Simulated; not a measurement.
Cn I, 112 electrons, occupied as [Rn] 5f14 6d8 7s2 7d2 (a chosen configuration; the ground configuration is not known).

Calculated with a radial shooting solver on a logarithmic mesh with Libxc functionals: scalar-relativistic Kohn-Sham, PBE, spin-polarised, spherical densities, finite nucleus; open shells are filled with parallel spins first (spin-orbit coupling, left out, can overturn this in heavy ions); Fermi nuclear charge, rms radius 6.07 fm (estimated from 0.836 A^(1/3) + 0.57 fm).

Energy parts (hartree):
| part | energy |
|---|---|
| total | -46908.0419 |
| kinetic | 62070.4797 |
| electron-nucleus | -124955.6056 |
| Hartree | 16659.1093 |
| exchange-correlation | -682.0254 |

Orbitals (lengths in bohr, moments of r in powers of bohr; <r^-3> diverges for s and p1/2; r(90%) holds 90 % of the orbital's charge):
1s down: occ. 1; eigenvalue (hartree) -7061.824; r(90%) 0.0187; <1/r> 187.1; <r^2> 0.0001407
1s up: occ. 1; eigenvalue (hartree) -7061.824; r(90%) 0.0187; <1/r> 187.1; <r^2> 0.0001407
2s up: occ. 1; eigenvalue (hartree) -1437.798; r(90%) 0.0652; <1/r> 44.17; <r^2> 0.002044
2s down: occ. 1; eigenvalue (hartree) -1437.795; r(90%) 0.0652; <1/r> 44.17; <r^2> 0.002044
2p up: occ. 3; eigenvalue (hartree) -1080.540; r(90%) 0.0684; <1/r> 31.38; <r^2> 0.002131; <r^-3> 116100
2p down: occ. 3; eigenvalue (hartree) -1080.537; r(90%) 0.0684; <1/r> 31.38; <r^2> 0.002131; <r^-3> 116100
3s up: occ. 1; eigenvalue (hartree) -385.4869; r(90%) 0.159; <1/r> 15.73; <r^2> 0.01331
3s down: occ. 1; eigenvalue (hartree) -385.4856; r(90%) 0.159; <1/r> 15.73; <r^2> 0.01331
3p up: occ. 3; eigenvalue (hartree) -290.1788; r(90%) 0.176; <1/r> 12.28; <r^2> 0.01600; <r^-3> 30560
3p down: occ. 3; eigenvalue (hartree) -290.1775; r(90%) 0.176; <1/r> 12.28; <r^2> 0.01600; <r^-3> 30560
3d up: occ. 5; eigenvalue (hartree) -232.2487; r(90%) 0.167; <1/r> 11.04; <r^2> 0.01369; <r^-3> 2681
3d down: occ. 5; eigenvalue (hartree) -232.2464; r(90%) 0.167; <1/r> 11.04; <r^2> 0.01369; <r^-3> 2681
4s up: occ. 1; eigenvalue (hartree) -110.2523; r(90%) 0.328; <1/r> 6.875; <r^2> 0.05948
4s down: occ. 1; eigenvalue (hartree) -110.2496; r(90%) 0.328; <1/r> 6.875; <r^2> 0.05948
4p up: occ. 3; eigenvalue (hartree) -79.41606; r(90%) 0.371; <1/r> 5.582; <r^2> 0.07541; <r^-3> 8871
4p down: occ. 3; eigenvalue (hartree) -79.41377; r(90%) 0.371; <1/r> 5.581; <r^2> 0.07541; <r^-3> 8871
4d up: occ. 5; eigenvalue (hartree) -57.37665; r(90%) 0.392; <1/r> 4.990; <r^2> 0.08139; <r^-3> 734.0
4d down: occ. 5; eigenvalue (hartree) -57.37391; r(90%) 0.392; <1/r> 4.990; <r^2> 0.08139; <r^-3> 734.0
4f up: occ. 7; eigenvalue (hartree) -36.91356; r(90%) 0.384; <1/r> 4.629; <r^2> 0.07360; <r^-3> 172.2
4f down: occ. 7; eigenvalue (hartree) -36.91091; r(90%) 0.384; <1/r> 4.629; <r^2> 0.07360; <r^-3> 172.2
5s up: occ. 1; eigenvalue (hartree) -28.81459; r(90%) 0.637; <1/r> 3.255; <r^2> 0.2295
5s down: occ. 1; eigenvalue (hartree) -28.80840; r(90%) 0.637; <1/r> 3.255; <r^2> 0.2296
5p up: occ. 3; eigenvalue (hartree) -18.56335; r(90%) 0.742; <1/r> 2.658; <r^2> 0.3087; <r^-3> 2530
5p down: occ. 3; eigenvalue (hartree) -18.55798; r(90%) 0.742; <1/r> 2.658; <r^2> 0.3087; <r^-3> 2530
5d up: occ. 5; eigenvalue (hartree) -10.54977; r(90%) 0.852; <1/r> 2.269; <r^2> 0.3968; <r^-3> 184.7
5d down: occ. 5; eigenvalue (hartree) -10.54457; r(90%) 0.852; <1/r> 2.269; <r^2> 0.3966; <r^-3> 184.7
6s up: occ. 1; eigenvalue (hartree) -5.54546; r(90%) 1.30; <1/r> 1.477; <r^2> 0.9565
6s down: occ. 1; eigenvalue (hartree) -5.52442; r(90%) 1.30; <1/r> 1.481; <r^2> 0.9524
5f up: occ. 7; eigenvalue (hartree) -3.22565; r(90%) 1.07; <1/r> 1.829; <r^2> 0.5847; <r^-3> 31.39
5f down: occ. 7; eigenvalue (hartree) -3.21623; r(90%) 1.07; <1/r> 1.831; <r^2> 0.5821; <r^-3> 31.47
6p up: occ. 3; eigenvalue (hartree) -2.80206; r(90%) 1.65; <1/r> 1.134; <r^2> 1.504; <r^-3> 504.6
6p down: occ. 3; eigenvalue (hartree) -2.76357; r(90%) 1.65; <1/r> 1.138; <r^2> 1.497; <r^-3> 509.7
6d up: occ. 5; eigenvalue (hartree) -0.79401; r(90%) 2.40; <1/r> 0.7945; <r^2> 2.991; <r^-3> 22.36
6d down: occ. 3; eigenvalue (hartree) -0.74752; r(90%) 2.42; <1/r> 0.7926; <r^2> 3.026; <r^-3> 22.32
7s up: occ. 1; eigenvalue (hartree) -0.73799; r(90%) 3.16; <1/r> 0.5794; <r^2> 5.439
7s down: occ. 1; eigenvalue (hartree) -0.70209; r(90%) 3.19; <1/r> 0.5729; <r^2> 5.550
7p up: occ. 0; eigenvalue (hartree) -0.27338; r(90%) 4.86; <1/r> 0.3861; <r^2> 12.14; <r^-3> 51.73
7p down: occ. 0; eigenvalue (hartree) -0.25189; r(90%) 4.78; <1/r> 0.3837; <r^2> 11.91; <r^-3> 49.98
7d up: occ. 2; eigenvalue (hartree) -0.04999; r(90%) 10.1; <1/r> 0.1764; <r^2> 52.55; <r^-3> 0.6400

The highest occupied level is 7d up at -1.360 eV. The configuration is held as typed, so some empty levels lie below it. The electron density at the nucleus is 4.054e+07 e/bohr^3 (large components only).

The run behind this needed 0.52 s of wall time on one thread of Arm Neoverse N1. The host was shared with other jobs.
